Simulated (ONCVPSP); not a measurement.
**At (Z = 85): ONCV pseudisation with PBEsol, scalar-relativistic reference atom.**

At, optimised norm-conserving Vanderbilt (ONCV), made with ONCVPSP 4.0.1 (PBEsol, scalar-relativistic). Core [Xe] 4f14 5d10, reference 6s2 6p3.5 (charge +1.5). Waves: 6s: rc 1.65 bohr, ncon 4, nbas 8, qcut 4.7 1/bohr, 2 projectors, debl 0.9 Ha; 6p: rc 2.00 bohr, ncon 5, nbas 9, qcut 3.8 1/bohr, 2 projectors, debl 2.7 Ha. Local part: polynomial inside 1.65 bohr (lpopt 3, dvloc0 -1 Ha). Core correction: Teter function fitted to the true core (icmod 2), fcfact 0.3.

Question: Does this generation succeed?

Answer: No. ONCVPSP 4.0.1 stopped with "ERROR pspot: first pseudo wave function has node, program will stop": the optimised pseudo-wave of the first projector has a node, so the radial equation cannot be inverted for a potential. It happened in the s channel.

Cost: the ONCVPSP run behind this lasted 0.32 s of wall time on one thread (processor not recorded).
